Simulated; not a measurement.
Input:

Input:
```yaml
crystal:
  periodic: [false, false, false]
  atoms:
    - {symbol: F, position_ang: [2.27473807, -0.27201736, -0.01841880]}
    - {symbol: B, position_ang: [1.06402718, -0.12723833, -0.00861554]}
    - {symbol: B, position_ang: [-0.68855888, 0.08233914, 0.00557533]}
    - {symbol: F, position_ang: [-1.10369992, 1.29599113, 0.10199446]}
    - {symbol: F, position_ang: [-1.37963165, -0.99902978, -0.08188666]}
basis:
  gaussian:
    orbitals: def2-TZVPD
hamiltonian:
  xc: {name: PBE-QIDH}
total_charge: 1
magnetization: {spin_polarized: false}
correlation: {electrons: outside_noble_gas}
```

### Question
Predict the final energy.

### Answer
-348.78291 Eh (PBE-QIDH/def2-TZVPD). The basis has 194 functions.
